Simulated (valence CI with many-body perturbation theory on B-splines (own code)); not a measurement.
# Forbidden lines of Bh²⁺

Computed by configuration interaction combined with many-body perturbation theory (CI+MBPT): five valence electrons over a frozen Dirac-Fock core [Rn] 5f14, a basis of 7 s, 7 p, 8 d, 6 f, 4 g, 1 h functions for each j, with the one-electron correlation potential Σ1 (screened to all orders), the two-electron term Σ2, the three-electron term Σ3, Breit, model QED; selected single and double excitations, second order for the rest, scaled by the run's own slope (own B-spline code, finite nucleus).

No measured spectrum was set against this ion. As an estimate, terms of the open shell hold to 2 to 4 % of their energy, and close levels can change places; different configurations can be misplaced against each other by 1,000 to 8,000 cm⁻¹. Core correlation moves these levels by up to 8500 cm⁻¹, and in measured spectra 5 to 20 % of such shifts remained as error; rates that hang on mixing are uncertain with them. Among the levels kept, up to 1300 cm⁻¹ of a level comes from second order outside the variational space, and about a tenth of that is noise between levels of different J, which matters for small intervals.

Lines 51 to 100 of 113 in falling wavelength, among levels below 44827 cm⁻¹, chosen from the decays that carry over 1 % of a level's rate. Wavelengths and rates use the calculated energies, so an error of 2000 cm⁻¹ moves a line at 9787 Å by 20 % and its rate by three times that or more. Electric multipoles are in the length gauge, E1 and E2 with the static RPA response of the core. S is in atomic units (e²a₀⁴ for E2 and M2, e²a₀⁶ for E3), for M1 in squared Bohr magnetons. Weak lines are less certain than strong ones. Lines between different terms over intervals too small for the method are left out, as are lines whose strength nearly cancels. Where a level lies close to another of its J and parity, the split of strength between their lines is uncertain.

Levels are named by their leading jj configuration (3d3/2^4 stands for four electrons in 3d with j = 3/2), which in mixed levels can hold well under half, so a name can repeat and another be missing. Letters in brackets count levels of one name in rising energy.

```
λ vac (Å)                            Upper                           Lower  Type   A (s⁻¹)  S (a.u.)
     9787       (6d3/2^2 6d5/2 7s^2) J=3/2            (6d3/2^3 7s^2) J=3/2    M1  1.14e+01  1.59e+00
     9703   (6d3/2^2 6d5/2^2 7s) J=9/2 [a]        (6d3/2^3 6d5/2 7s) J=9/2    M1  1.87e+01  6.34e+00
     9634       (6d3/2^2 6d5/2 7s^2) J=5/2            (6d3/2^3 7s^2) J=3/2    M1  9.25e+00  1.84e+00
     9535       (6d3/2^2 6d5/2 7s^2) J=9/2    (6d3/2^3 6d5/2 7s) J=7/2 [a]    M1  4.73e-03  1.52e-03
     9235      (6d3/2^3 6d5/2^2) J=5/2 [a]    (6d3/2^3 6d5/2 7s) J=7/2 [a]    M1  1.75e+00  3.06e-01
     9209     (6d3/2^3 6d5/2 7s) J=7/2 [c]    (6d3/2^3 6d5/2 7s) J=5/2 [a]    M1  2.50e+00  5.78e-01
     9043     (6d3/2^3 6d5/2 7s) J=5/2 [b]    (6d3/2^3 6d5/2 7s) J=5/2 [a]    M1  2.14e+00  3.53e-01
     8669       (6d3/2^2 6d5/2 7s^2) J=3/2    (6d3/2^3 6d5/2 7s) J=3/2 [a]    M1  3.80e-01  3.68e-02
     8598   (6d3/2^2 6d5/2^2 7s) J=7/2 [a]           (6d3/2^4 6d5/2) J=5/2    M1  7.42e+00  1.40e+00
     8549       (6d3/2^2 6d5/2 7s^2) J=5/2    (6d3/2^3 6d5/2 7s) J=3/2 [a]    M1  7.78e+00  1.08e+00
     8441   (6d3/2^2 6d5/2^2 7s) J=9/2 [a]    (6d3/2^3 6d5/2 7s) J=7/2 [a]    M1  2.44e+00  5.45e-01
     8082   (6d3/2^2 6d5/2^2 7s) J=7/2 [a]    (6d3/2^3 6d5/2 7s) J=7/2 [a]    M1  4.03e+00  6.30e-01
     8078          (6d3/2^2 6d5/2^3) J=5/2           (6d3/2^4 6d5/2) J=5/2    M1  2.71e+00  3.18e-01
     7854     (6d3/2^3 6d5/2 7s) J=3/2 [b]    (6d3/2^3 6d5/2 7s) J=5/2 [a]    M1  3.00e+00  2.15e-01
     7625       (6d3/2 6d5/2^2 7s^2) J=3/2      (6d3/2^2 6d5/2 7s^2) J=3/2    M1  1.81e+01  1.19e+00
     7354   (6d3/2^2 6d5/2^2 7s) J=5/2 [a]      (6d3/2^2 6d5/2 7s^2) J=5/2    M1  1.11e+00  9.81e-02
     7244      (6d3/2^3 6d5/2^2) J=5/2 [a]    (6d3/2^3 6d5/2 7s) J=5/2 [a]    M1  8.19e-01  6.92e-02
     7199   (6d3/2^2 6d5/2^2 7s) J=5/2 [b]      (6d3/2^2 6d5/2 7s^2) J=5/2    M1  1.46e+00  1.21e-01
     7116   (6d3/2^2 6d5/2^2 7s) J=5/2 [b]      (6d3/2^2 6d5/2 7s^2) J=3/2    M1  1.49e+00  1.19e-01
     7046     (6d3/2^3 6d5/2 7s) J=7/2 [b]            (6d3/2^3 7s^2) J=3/2    E2  1.35e-01  1.68e+01
     6770  (6d3/2^2 6d5/2^2 7s) J=11/2 [a]        (6d3/2^3 6d5/2 7s) J=9/2    M1  8.17e+00  1.13e+00
     6702     (6d3/2^3 6d5/2 7s) J=5/2 [b]            (6d3/2^3 7s^2) J=3/2    M1  2.58e-01  1.72e-02
     6702     (6d3/2^3 6d5/2 7s) J=5/2 [b]            (6d3/2^3 7s^2) J=3/2    E2  1.23e-01  8.94e+00
     6535       (6d3/2 6d5/2^2 7s^2) J=3/2  (6d3/2^2 6d5/2^2 7s) J=1/2 [a]    M1  2.66e+00  1.10e-01
     6514   (6d3/2^2 6d5/2^2 7s) J=7/2 [a]    (6d3/2^3 6d5/2 7s) J=5/2 [a]    M1  2.86e+00  2.34e-01
     6480   (6d3/2^2 6d5/2^2 7s) J=9/2 [b]        (6d3/2^3 6d5/2 7s) J=9/2    M1  2.76e+00  2.79e-01
     6468            (6d3/2^4 6d5/2) J=5/2              (6d3/2^4 7s) J=1/2    E2  1.83e-01  1.11e+01
     6447     (6d3/2^3 6d5/2 7s) J=7/2 [b]    (6d3/2^3 6d5/2 7s) J=3/2 [a]    E2  4.94e-02  3.93e+00
     6410       (6d3/2^2 6d5/2 7s^2) J=1/2  (6d3/2^2 6d5/2^2 7s) J=1/2 [a]    M1  9.34e+00  1.82e-01
     6349       (6d3/2 6d5/2^2 7s^2) J=3/2           (6d3/2^4 6d5/2) J=5/2    M1  1.04e+01  3.96e-01
     6285   (6d3/2^2 6d5/2^2 7s) J=1/2 [a]              (6d3/2^4 7s) J=1/2    M1  2.54e+01  4.68e-01
     6212          (6d3/2^2 6d5/2^3) J=5/2    (6d3/2^3 6d5/2 7s) J=5/2 [a]    M1  8.34e-01  4.44e-02
     6212          (6d3/2^2 6d5/2^3) J=5/2    (6d3/2^3 6d5/2 7s) J=5/2 [a]    E2  3.94e-01  1.95e+01
     6201         (6d3/2^3 6d5/2 7s) J=1/2            (6d3/2^3 7s^2) J=3/2    M1  2.37e+00  4.19e-02
     6201         (6d3/2^3 6d5/2 7s) J=1/2            (6d3/2^3 7s^2) J=3/2    E2  5.94e-01  9.72e+00
     6158     (6d3/2^3 6d5/2 7s) J=5/2 [b]    (6d3/2^3 6d5/2 7s) J=3/2 [a]    M1  3.23e+00  1.68e-01
     6158     (6d3/2^3 6d5/2 7s) J=5/2 [b]    (6d3/2^3 6d5/2 7s) J=3/2 [a]    E2  1.83e-01  8.67e+00
     6099   (6d3/2^2 6d5/2^2 7s) J=5/2 [a]           (6d3/2^4 6d5/2) J=5/2    M1  5.75e-01  2.90e-02
     6026     (6d3/2^3 6d5/2 7s) J=3/2 [b]            (6d3/2^3 7s^2) J=3/2    M1  8.13e+00  2.64e-01
     6026     (6d3/2^3 6d5/2 7s) J=3/2 [b]            (6d3/2^3 7s^2) J=3/2    E2  8.21e-01  2.33e+01
     5992   (6d3/2^2 6d5/2^2 7s) J=5/2 [b]           (6d3/2^4 6d5/2) J=5/2    M1  1.68e+00  8.03e-02
     5892   (6d3/2^2 6d5/2^2 7s) J=9/2 [b]    (6d3/2^3 6d5/2 7s) J=7/2 [a]    M1  4.05e+00  3.08e-01
     5835   (6d3/2^2 6d5/2^2 7s) J=5/2 [a]    (6d3/2^3 6d5/2 7s) J=7/2 [a]    M1  8.99e-01  3.97e-02
     5733         (6d3/2^3 6d5/2 7s) J=1/2    (6d3/2^3 6d5/2 7s) J=3/2 [a]    M1  1.92e+00  2.68e-02
     5660      (6d3/2^3 6d5/2^2) J=5/2 [a]            (6d3/2^3 7s^2) J=3/2    M1  3.75e+00  1.51e-01
     5660      (6d3/2^3 6d5/2^2) J=5/2 [a]            (6d3/2^3 7s^2) J=3/2    E2  2.72e-01  8.47e+00
     5526       (6d3/2^2 6d5/2 7s^2) J=3/2              (6d3/2^4 7s) J=1/2    M1  3.22e-01  8.06e-03
     5477       (6d3/2^2 6d5/2 7s^2) J=5/2              (6d3/2^4 7s) J=1/2    E2  2.30e-01  6.08e+00
     5267      (6d3/2^3 6d5/2^2) J=5/2 [a]    (6d3/2^3 6d5/2 7s) J=3/2 [a]    M1  2.03e-01  6.60e-03
     5136       (6d3/2 6d5/2^2 7s^2) J=3/2    (6d3/2^3 6d5/2 7s) J=5/2 [a]    M1  5.07e+00  1.02e-01
```

Time and hardware: the run behind this took 14 min of wall time on one thread of Intel Xeon at 2.3 GHz. The host was shared, so the time is rough.
